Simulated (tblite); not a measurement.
Species: C5H13NSi.
Z-matrix (Å and degrees, GFN2-xTB geometry), rows numbered from 1:
```
C 
N   1  1.4412
Si  2  1.7152  1  124.00
C   3  1.9166  2  125.37  1    93.27
C   4  1.5457  3   90.31  2   120.94
C   5  1.5192  4  111.48  3   104.24
C   5  1.5427  4   99.67  3   -13.56
H   1  1.0917  2  110.13  3   150.69
H   1  1.0954  2  112.58  3   -88.12
H   1  1.0867  2  108.66  3    31.75
H   2  1.0087  1  111.78  3   152.52
H   3  1.4646  2  106.04  1   -44.77
H   4  1.0899  3  114.42  2     6.93
H   4  1.0880  3  119.49  2  -122.00
H   5  1.0938  4  112.54  3  -132.99
H   6  1.0889  5  110.84  4    65.48
H   6  1.0888  5  110.74  4  -174.37
H   6  1.0880  5  109.88  4   -54.56
H   7  1.0860  3  117.97  2   108.77
H   7  1.0880  3  114.73  2   -19.15
```

Computed with GFN2-xTB (tblite): harmonic, unscaled wavenumbers at the GFN2-xTB geometry, gas phase. Against measured fundamentals such values can be off by several per cent, at times by over 20. Modes of hydrogen on silicon can be 10 to 20 % off. One conformer, not necessarily the lowest.

Harmonic wavenumbers (cm⁻¹): 51.5, 75.6, 114.0, 151.5, 179.5, 241.8, 283.1, 366.7, 387.5, 473.7, 522.4, 555.8, 668.3, 692.7, 711.4, 754.9, 786.6, 855.6, 900.7, 963.8, 986.6, 1027.1, 1063.7, 1076.4, 1107.7, 1141.0, 1165.0, 1174.4, 1212.0, 1219.3, 1273.0, 1327.4, 1362.1, 1411.5, 1421.3, 1473.6, 1484.1, 1491.8, 1502.2, 1507.1, 1508.5, 2241.4, 2910.7, 2930.0, 2971.9, 2984.2, 3001.9, 3005.3, 3014.0, 3020.3, 3025.9, 3031.0, 3039.8, 3446.5.

A = 6038, B = 1096, C = 1041 MHz; mass 115.082 u (most abundant isotopes); point group C1, symmetry number 1.

Q: Zero-point energy?

A: ½Σν̃ = 37648 cm⁻¹ = 450.37 kJ/mol.

Q: Give the ideal-gas entropy at 200 K and 1 bar in the rigid-rotor, harmonic-oscillator model (classical rotation).

A: Translation 159.74, rotation 113.16, vibration 72.82: S = 345.7 J/(mol K).

Q: And Cp and H(200 K) − H(0)?

A: Cp = 113.04 J/(mol K), of which vibrations give 79.78 (their classical limit is 54 R = 449.0); H(200 K) − H(0) = 14.67 kJ/mol without the zero-point energy, 8.02 from vibrations.

Q: Blend soft modes into free rotors: weight 1/[1 + (100 cm⁻¹/ν̃)⁴] for the oscillator and the rest for a rotor with moment μB/(μ + B), μ = h/(8π²ν), B = 10⁻⁴⁴ kg m². What vibrational entropy results?

A: 68.09 J/(mol K) in place of 72.82, which changes −T·S at 200 K by +0.95 kJ/mol.

Q: What must be added to the electronic energy to get the Gibbs energy at 200 K and 1 bar?

A: ZPE + [H(200 K) − H(0)] − T·S = 450.37 + 14.67 − 69.14 = 395.90 kJ/mol.

Q: How do the functions run with temperature in this model?

A: 
```
 T (K)  S (J/(mol K))  Cp (J/(mol K))  H − H(0) (kJ/mol)  G − H(0) (kJ/mol)  ln q(vib)
    50          238.2            53.5               2.05              -9.86       0.44
   100          282.2            74.9               5.29             -22.93       1.53
298.15          398.5           154.7              27.78             -91.03       6.30
373.15          436.7           187.0              40.60            -122.36       8.12
   500          498.4           235.6              67.51            -181.72      11.22
   750          608.1           305.2             135.72            -320.37      17.27
  1000          702.7           351.8             218.20            -484.51      23.01
```

q(vib) and H(0) count from the zero-point level.

Q: Which modes carry the vibrational entropy at 200 K?

A: 51.5 cm⁻¹: 16.62; 75.6 cm⁻¹: 13.48; 114.0 cm⁻¹: 10.19; 151.5 cm⁻¹: 8.00; 179.5 cm⁻¹: 6.74; 241.8 cm⁻¹: 4.69 J/(mol K); the other 48 give 13.10 together.

Hindered rotation and anharmonicity are outside this model. Other conformers, if any are populated, would add a mixing term that is left out. The structure is chiral; the term R ln 2 for an equal mix with its mirror image is left out.

Time: 3.6 s wall, 2.3 s CPU. Hardware: one thread, Intel Xeon at 2.50 GHz (x86_64), shared host with 64 logical CPUs at a one-minute load of 19. The figure is for the frequency step alone.
